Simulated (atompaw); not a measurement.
# Pm PAW (atompaw): all-electron and pseudo phase curves

```
Element                 : promethium (Pm)
Generator               : atompaw 4.2.0.5
Type                    : PAW
Functional              : LDA (PW92)
Relativity              : scalar-relativistic
Frozen core             : [Kr] 4d10
Valence charge          : 15
Reference configuration : 4f5 5s2 5p6 5d0 6s1.5 6p0 (charge +0.5)
Partial waves           : 5s (bound): rc 1.55 bohr; 6s (bound): rc 3.00 bohr; 5p (bound): rc 2.70 bohr; 6p (bound, empty): rc 2.70 bohr; 5d (bound, empty): rc 3.00 bohr; 5d channel at 0.75 Ry: rc 3.00 bohr; 4f (bound): rc 0.85 bohr; 4f channel at 0.05 Ry: rc 0.85 bohr
Local potential         : ultrasoft scheme with l = 4 at -0.5 Ry, radius 2.95 bohr
Core correction         : smooth core density matched at 2.10 bohr
Augmentation charge     : sinc compensation charge, radius 2.55 bohr; PAW radius 3.00 bohr; waves and projectors: custom rrkj gramschmidtortho
```

The phase is arctan(r·u′/u) with u = r·R(r), unwrapped; energies in Ry, scanned from -5 to 5 Ry. A pole is an energy at which the radial function vanishes at the test radius. The pseudo phase is shifted by a multiple of π to meet the all-electron one at the reference energy, and phase errors are pseudo minus all-electron; the curves can meet again beyond the range given. Levels narrower than the energy grid can be missing from the lists of poles.

Task: For each channel, where are the poles, and over which energies does the pseudopotential scatter like the atom?

Result:

```csv
channel,radius (bohr),reference energy (Ry),"poles, all-electron","poles, pseudo",unbroken range about the reference energy with phases within 0.05 rad,phase error 1 Ry above the reference energy (rad)
s,3.02,-0.44,"-3.24, 2.31","-3.24, 2.19",below 3.4,-0.004
p,3.02,-0.24,"-1.71, 3.54","-1.71, 2.55",below 0.6,-0.078
d,3.02,-0.34,0.46,"0.46, 4.80",below 2.2,-0.000
f,3.02,-0.39,"-0.34, 3.09","-0.34, 2.97",below 4.1,-0.001
```

Phases in the f channel:

```json
{"E (Ry)": "-5.00", "all-electron": "1.427", "pseudo": "1.427"}
{"E (Ry)": "-4.52", "all-electron": "1.420", "pseudo": "1.420"}
{"E (Ry)": "-4.04", "all-electron": "1.413", "pseudo": "1.412"}
{"E (Ry)": "-3.56", "all-electron": "1.403", "pseudo": "1.403"}
{"E (Ry)": "-3.08", "all-electron": "1.392", "pseudo": "1.392"}
{"E (Ry)": "-2.60", "all-electron": "1.378", "pseudo": "1.378"}
{"E (Ry)": "-2.12", "all-electron": "1.360", "pseudo": "1.360"}
{"E (Ry)": "-1.64", "all-electron": "1.335", "pseudo": "1.335"}
{"E (Ry)": "-1.16", "all-electron": "1.297", "pseudo": "1.297"}
{"E (Ry)": "-0.68", "all-electron": "1.205", "pseudo": "1.205"}
{"E (Ry)": "-0.20", "all-electron": "-1.799", "pseudo": "-1.799"}
{"E (Ry)": "0.28", "all-electron": "-1.984", "pseudo": "-1.984"}
{"E (Ry)": "0.76", "all-electron": "-2.266", "pseudo": "-2.268"}
{"E (Ry)": "1.24", "all-electron": "-3.216", "pseudo": "-3.240"}
{"E (Ry)": "1.72", "all-electron": "-4.227", "pseudo": "-4.247"}
{"E (Ry)": "2.20", "all-electron": "-4.521", "pseudo": "-4.537"}
{"E (Ry)": "2.68", "all-electron": "-4.646", "pseudo": "-4.662"}
{"E (Ry)": "3.16", "all-electron": "-4.722", "pseudo": "-4.742"}
{"E (Ry)": "3.64", "all-electron": "-4.786", "pseudo": "-4.814"}
{"E (Ry)": "4.12", "all-electron": "-4.855", "pseudo": "-4.904"}
{"E (Ry)": "4.60", "all-electron": "-4.959", "pseudo": "-5.073"}
```

Timing: the atompaw run behind this took 15 s (wall time) on one thread (processor not recorded).
